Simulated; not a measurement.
`[BH2][GeH2][OH]` + `CN[SiH3]` → `BN(C)[SiH3]` + `[OH][GeH3]` at 600 K and 1 bar (cleavage of the B–Ge bond).

Gas-phase electronic energies from the program, PBE0-D4/def2-TZVP geometries. CCSD(T)/CBS is the MP2 limit (def2-TZVPP, def2-QZVPP) plus CCSD(T) − MP2 in def2-TZVPP, frozen cores. For Ge outer-core shells are correlated without core-valence functions, which leaves a few kJ/mol of doubt a bond. Scalar relativity is left out up to krypton. Each species was taken in one conformer, which may not be the lowest.

| species | CCSD(T)/CBS energy (Eh) | H − E (kJ/mol) | S (J/(mol·K)) |
| --- | --- | --- | --- |
| `[BH2][GeH2][OH]` | -2179.06509 | 179.4 | 387.3 |
| `CN[SiH3]` | -386.04948 | 257.3 | 374.7 |
| `BN(C)[SiH3]` | -411.47782 | 300.3 | 413.5 |
| `[OH][GeH3]` | -2153.69723 | 132.5 | 324.6 |

H − E and S are ideal-gas, rigid-rotor, harmonic terms from PBE0-D4/def2-TZVP, for one conformer and one mirror image of each species. 1 Eh = 2625.50 kJ/mol, R = 8.31446 J/(mol·K).

Q: By hand: ΔE, ΔH, ΔS and ΔG.

A: ΔE = (-411.47782) + (-2153.69723) − (-2179.06509) − (-386.04948) = -0.06048 Eh = -158.8 kJ/mol. Δ(H − E) = 300.3 + 132.5 − 179.4 − 257.3 = -3.9, so ΔH = -162.7 kJ/mol. ΔS = 413.5 + 324.6 − 387.3 − 374.7 = -23.9 J/(mol·K). ΔG = -162.7 − 600 × (-23.9)/1000 = -148.4 kJ/mol.

Q: By hand: the equilibrium constant, and the temperature at which ΔG would vanish if ΔH and ΔS stayed fixed.

A: log₁₀ K = −ΔG/(RT ln 10) = 12.9. ΔG = 0 at ΔH/ΔS = 6808 K, far beyond where these terms or the molecules hold.

ΔH outweighs TΔS. A doubt of 5 kJ/mol in ΔE shifts log₁₀ K by 0.4 here. Other conformers and mirror images would add mixing entropy, several J/(mol·K) or more a flexible species. These are equilibria of isolated gas molecules and say nothing of rates. Largest T1 diagnostic: 0.012 (customary marks: 0.02 for closed shells, 0.045 for open ones).

Wall times of runs on species here (6 to 12 atoms): PBE0-D4/def2-TZVPP single point (4 runs), 0.4 to 5.5 s each on 2 to 4 threads; CCSD(T)/def2-QZVPP single point, 29 s on 4 threads; MP2/def2-QZVPP single point (3 runs), 19 to 41 s each on 2 threads; PBE0-D4/def2-TZVP vibrational analysis (4 runs), 11 s to 3.8 min each on 2 to 4 threads. They ran on Arm Neoverse V1 or Intel Xeon 6975P-C (where recorded). Some hosts were shared, so the times are rough. The program was a development build.
